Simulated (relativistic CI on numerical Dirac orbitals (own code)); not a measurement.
**Electric-dipole lines of Th¹⁸⁺**

Computed by Dirac-Coulomb-Breit CI, KLI orbitals optimised for each configuration, model QED (radiative potential, 1s self-energy scaled to tabulated hydrogen-like ionisation energies), unscaled Slater integrals (own radial code, finite nucleus).

CI space (outside the closed core [Kr] 4d10 4f14): 5s2 5p6 5d4, 5s2 5p6 5d3 5f, 5s2 5p5 5d5, 5s2 5p6 5d3 6s, 5s2 5p6 5d3 5g, 5s 5p6 5d5, 5s2 5p6 5d3 6p, 5s2 5p5 5d4 5f, 5s2 5p6 5d2 5f 6s, 5s2 5p6 5d2 6s 6p, 5s2 5p6 5d3 6d, 5s2 5p5 5d4 5g, 5s 5p6 5d4 5f, 5s2 5p5 5d4 6s, 5s2 5p6 5d3 7s, 5s2 5p6 5d3 6f, 5s2 5p6 5d3 7p, 5s2 5p6 5d3 8s, 5s2 5p6 5d2 5f2, 5s2 5p6 5d 5f3, 5s2 5p6 5d 5f2 6s, 5s2 5p6 5d 5f2 5g, 5s2 5p6 5d 5f2 6p, 5s2 5p6 5d2 6s2, 5s2 5p6 5d 5f 6s2, 5s2 5p6 5d 5g 6s2, 5s2 5p6 5d 6s2 6p, 5p6 5d6, 5p5 5d7, 5s2 5p6 5d2 6p2, 5s2 5p6 5d 5f 6p2, 5s2 5p6 5d 6s 6p2, 5s2 5p6 5d 5g 6p2, 5s2 5p6 5d 6p3. Double excitations out of closed p, d and f shells are left out; levels of such configurations are missing from the list, as are those of other unlisted configurations, and high levels can miss mixing partners. These lack a partner that the ground configuration has and come out too high: 5s2 5p5 5d4 5f, 5s2 5p6 5d3 6d, 5s2 5p5 5d4 5g, 5s 5p6 5d4 5f, 5s2 5p5 5d4 6s.

```
λ vac (nm)                  Lower                       Upper   A (s⁻¹)  log gf  S velocity/length
    8.8987   5s2 5p6 5d4 5D_1 [2]  5s2 5p6 5d3 5f 1D°_2 [361]  3.47e+11    0.31               0.84
    8.9313   5s2 5p6 5d4 5D_2 [3]  5s2 5p6 5d3 6p 3D°_3 [387]  5.55e+11    0.67               0.83
    8.9447   5s2 5p6 5d4 3F_4 [4]  5s2 5p6 5d3 5f 3F°_4 [386]  2.43e+11    0.42               0.79
    8.9578   5s2 5p6 5d4 3P_0 [1]  5s2 5p6 5d3 6p 3D°_1 [296]  6.24e+11    0.35               0.85
    8.9591   5s2 5p6 5d4 3F_4 [4]  5s2 5p6 5d3 5f 3F°_4 [382]  3.31e+11    0.55               0.84
    8.9809   5s2 5p6 5d4 5D_1 [2]  5s2 5p6 5d3 5f 1D°_2 [349]  2.63e+11    0.20               0.85
    8.9816   5s2 5p6 5d4 3F_4 [4]  5s2 5p6 5d3 6p 3G°_5 [379]  2.59e+11    0.54               0.87
    8.9823   5s2 5p6 5d4 5D_2 [3]  5s2 5p6 5d3 5f 3D°_3 [377]  5.57e+11    0.67               0.83
    8.9849   5s2 5p6 5d4 3F_4 [4]  5s2 5p6 5d3 6p 3G°_3 [378]  3.85e+11    0.51               0.86
    8.9882   5s2 5p6 5d4 5D_3 [5]  5s2 5p6 5d3 6p 3D°_3 [387]  2.35e+11    0.30               0.82
    8.9930   5s2 5p6 5d4 5D_3 [5]  5s2 5p6 5d3 5f 3F°_4 [386]  1.66e+12    1.26               0.85
    8.9986   5s2 5p6 5d4 5D_2 [3]  5s2 5p6 5d3 6p 5F°_1 [373]  4.17e+11    0.18               0.87
    9.0019   5s2 5p6 5d4 5D_3 [5]  5s2 5p6 5d3 5f 1F°_3 [383]  2.73e+11    0.37               0.85
    9.0035   5s2 5p6 5d4 5D_1 [2]  5s2 5p6 5d3 5f 3P°_2 [344]  6.21e+11    0.58               0.85
    9.0297   5s2 5p6 5d4 5D_1 [2]  5s2 5p6 5d3 5f 3D°_1 [340]  1.16e+12    0.63               0.83
    9.0336   5s2 5p6 5d4 5D_3 [5]  5s2 5p6 5d3 6p 3G°_3 [378]  1.90e+11    0.21               0.87
    9.0346   5s2 5p6 5d4 3P_0 [1]  5s2 5p6 5d3 5f 3D°_1 [285]  6.64e+11    0.39               0.85
    9.0396   5s2 5p6 5d4 3F_4 [4]  5s2 5p6 5d3 5f 3G°_5 [369]  1.78e+12    1.38               0.87
    9.0399   5s2 5p6 5d4 5D_3 [5]  5s2 5p6 5d3 5f 3D°_3 [377]  2.99e+11    0.41               0.80
    9.0484   5s2 5p6 5d4 5D_2 [3]  5s2 5p6 5d3 5f 3F°_2 [367]  5.15e+11    0.50               0.85
    9.0526   5s2 5p6 5d4 5D_1 [2]  5s2 5p6 5d3 5f 3P°_1 [338]  5.98e+11    0.34               0.82
    9.0549   5s2 5p6 5d4 3P_0 [1]  5s2 5p6 5d3 5f 3P°_1 [279]  6.86e+11    0.40               0.85
    9.0736   5s2 5p6 5d4 5D_2 [3]  5s2 5p6 5d3 5f 1D°_2 [361]  3.41e+11    0.32               0.83
    9.0768   5s2 5p6 5d4 5D_1 [2]  5s2 5p6 5d3 5f 3D°_1 [333]  6.27e+11    0.37               0.84
    9.0845   5s2 5p6 5d4 3F_4 [4]  5s2 5p6 5d3 5f 3H°_4 [360]  1.00e+12    1.05               0.83
    9.0926   5s2 5p6 5d4 3F_4 [4]  5s2 5p6 5d3 6p 5D°_4 [359]  7.55e+11    0.93               0.84
    9.0944   5s2 5p6 5d4 5D_2 [3]  5s2 5p6 5d3 5f 3G°_3 [357]  1.86e+11    0.21               0.88
    9.0994   5s2 5p6 5d4 3F_4 [4]  5s2 5p6 5d3 6p 3I°_5 [358]  3.45e+11    0.67               0.86
    9.1034   5s2 5p6 5d4 3F_4 [4]  5s2 5p6 5d3 5f 3G°_3 [357]  2.58e+11    0.35               0.89
    9.1110   5s2 5p6 5d4 3P_0 [1]  5s2 5p6 5d3 5f 5D°_1 [268]  4.46e+11    0.22               0.83
    9.1160   5s2 5p6 5d4 5D_2 [3]  5s2 5p6 5d3 5f 3D°_1 [356]  1.36e+12    0.71               0.86
    9.1316   5s2 5p6 5d4 5D_1 [2]  5s2 5p6 5d3 5f 5D°_0 [329]  1.29e+12    0.21               0.88
    9.1425   5s2 5p6 5d4 5D_3 [5]  5s2 5p6 5d3 6p 5D°_4 [359]  3.07e+11    0.54               0.89
    9.1534   5s2 5p6 5d4 5D_3 [5]  5s2 5p6 5d3 5f 3G°_3 [357]  4.91e+11    0.64               0.87
    9.1850   5s2 5p6 5d4 5D_2 [3]  5s2 5p6 5d3 5f 3D°_3 [342]  3.96e+11    0.55               0.86
    9.1936   5s2 5p6 5d4 3F_4 [4]  5s2 5p6 5d3 5f 3F°_4 [343]  1.44e+11    0.22               0.83
    9.2149   5s2 5p6 5d4 5D_1 [2]  5s2 5p6 5d3 5f 3D°_2 [320]  2.36e+11    0.18               0.86
    9.2428   5s2 5p6 5d4 5D_3 [5]  5s2 5p6 5d3 5f 3P°_2 [344]  4.87e+11    0.49               0.86
    9.4322   5s2 5p6 5d4 5D_3 [5]  5s2 5p6 5d3 5f 3G°_4 [324]  2.35e+11    0.45               0.87
    9.5298  5s2 5p6 5d4 3H_6 [12]  5s2 5p6 5d3 6p 3I°_6 [385]  2.27e+11    0.60               0.81
    9.7690   5s2 5p6 5d4 5D_4 [8]  5s2 5p6 5d3 5f 3G°_5 [330]  1.98e+11    0.49               0.91
    9.8050  5s2 5p6 5d4 3H_5 [10]  5s2 5p6 5d3 5f 3H°_6 [337]  1.61e+11    0.48               1.00
    9.8649  5s2 5p6 5d4 3H_6 [12]  5s2 5p6 5d3 5f 3H°_6 [337]  4.33e+11    0.91               0.87
    10.346  5s2 5p6 5d4 1I_6 [23]  5s2 5p6 5d3 5f 3H°_6 [363]  3.49e+11    0.86               0.91
    10.632  5s2 5p6 5d4 3H_6 [12]  5s2 5p6 5d3 5f 3G°_5 [248]  1.59e+11    0.47               0.91
```

Terms are leading LS components. Brackets give the number of a level in order of energy, since labels repeat. The list gives strong lines, with weight on those to low levels, among the lowest 400 of 11259 levels, so that lines to higher ones, which can be the strongest, are missing. Levels whose partners in the same complex of configurations lie outside the list can be far off, and so can their lines. Rates are taken at the computed energies, electric ones in the length gauge. A velocity-to-length ratio far from 1 marks an uncertain rate.

At this charge energies of transitions that change n are usually good to better than 1 %, and those within a shell (Δn = 0) to a few per cent. Terms inside the open d or f shell come out 10 to 20 % too wide with unscaled integrals.

LS names give the leading component of a level, which can be under half, so a name can repeat, a term be missing and a line seem to break the LS rules.

Run time: the calculation behind this needed 31 s on one thread of Intel Xeon Platinum 8259CL (Skylake/Cascade Lake). The host was shared with other jobs.
